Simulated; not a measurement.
`[BH2][Al]([CH3])[SiH2]F` + `C[Si](O)(F)S` → `BO[Si](C)(F)S` + `[CH3][AlH][SiH2]F`  (cleavage of the B–Al bond)

Isolated molecules relaxed with PBE0-D4/def2-TZVP; ΔE leaves out vibrations. CCSD(T)/CBS is the MP2 limit (def2-TZVPP, def2-QZVPP) plus CCSD(T) − MP2 in def2-TZVPP, frozen cores. DFT in def2-TZVPP. B3LYP here is the variant with VWN-RPA as its local correlation; programs differ in this. Each species was taken in one conformer, which may not be the lowest.

`[BH2][Al]([CH3])[SiH2]F`:

Z-matrix (Å, degrees):
```
C
Al 1 1.962
H 1 1.092 2 113.5
H 1 1.095 2 110.2 3 121.1
H 1 1.095 2 110.6 3 -121.6
Si 2 2.481 1 116.6 3 177.8
B 2 2.113 1 125.8 3 -2.4
F 6 1.618 2 110.9 1 -179.9
H 6 1.494 2 113.2 1 60.5
H 6 1.494 2 113.2 1 -60.2
H 7 1.200 2 122.8 1 91.5
H 7 1.200 2 122.7 1 -90.9
```

`C[Si](O)(F)S`:

Cartesian coordinates in Å:
```
C -0.945 0.955 0.593
Si 0.349 -0.097 -0.195
O -0.229 -1.223 -1.231
F 1.303 0.859 -1.057
S 1.436 -1.097 1.323
H -0.498 1.646 1.311
H -1.677 0.336 1.117
H -1.469 1.544 -0.164
H -0.288 -0.977 -2.156
H 2.018 -1.945 0.459
```

`BO[Si](C)(F)S`:

Z-matrix (Å, degrees):
```
Si
O 1 1.642
F 1 1.591 2 105.9
C 1 1.844 2 114.0 3 118.3
S 1 2.118 2 104.1 3 -116.3
B 2 1.349 1 135.1 3 -125.4
H 4 1.091 1 111.0 2 60.4
H 4 1.093 1 110.2 2 -179.5
H 4 1.093 1 110.4 2 -60.2
H 5 1.344 1 93.2 2 -176.9
H 6 1.197 2 118.0 1 -179.7
H 6 1.203 2 120.1 1 0.4
```

`[CH3][AlH][SiH2]F`:

```xyz
10

C     1.874    0.280   -0.349
Al   -0.017    0.687   -0.600
Si   -1.749   -0.593    0.612
F    -1.077   -1.725    1.551
H     2.075   -0.774   -0.570
H     2.160    0.430    0.697
H     2.532    0.891   -0.971
H    -0.510    1.844   -1.578
H    -2.589    0.260    1.505
H    -2.699   -1.300   -0.298
```

```csv
level,ΔE (kJ/mol)
PBE,-149.7
B3LYP,-164.3
HF/def2-TZVPP,-174.3
CCSD/def2-TZVPP,-163.1
```

(1) What does CCSD(T)/CBS give? (Estimate.)

Largest T1 diagnostic among the species: 0.012.

Results:

(1) The calculation gave: -162.1 kJ/mol. The listed levels differ from it by 12.4, -2.2, -12.2, -1.0 kJ/mol.

From PBE to PBE0 (25 % exact exchange), in def2-TZVPP and without D4, ΔE moves by −3.8 kJ/mol. In def2-TZVPP, CCSD(T) changes the Hartree–Fock value by +11.3 kJ/mol (the triples alone add +0.0 kJ/mol) and MP2 changes it by +4.7 kJ/mol.

CCSD(T)/CBS has its own doubt, a few kJ/mol and more with outer-core shells, so smaller differences from it don't rank the levels.

Wall times of runs on species here (10 to 12 atoms): PBE0-D4/def2-TZVPP single point (4 runs), 1.6 to 3.9 s each on 2 to 4 threads, plus one NVIDIA H100 GPU for one of the runs; MP2/def2-QZVPP single point (4 runs), 3.5 to 23 s each on 2 to 4 threads, plus one NVIDIA H100 GPU for one of the runs; PBE0-D4/def2-TZVP relaxation (4 runs), 26 to 33 s each on 2 to 4 threads, plus one NVIDIA H100 GPU for one of the runs; CCSD(T)/def2-TZVPP single point (4 runs), 3.8 s to 2.5 min each on 2 to 4 threads, plus one NVIDIA H100 GPU for one of the runs; PBE0-D4/def2-TZVP vibrational analysis (3 runs), 93 s to 2.4 min each on 2 to 4 threads. They ran on various AMD EPYC, Arm Neoverse and Intel Xeon processors. The hosts and some GPUs were shared, and the program was a development build.
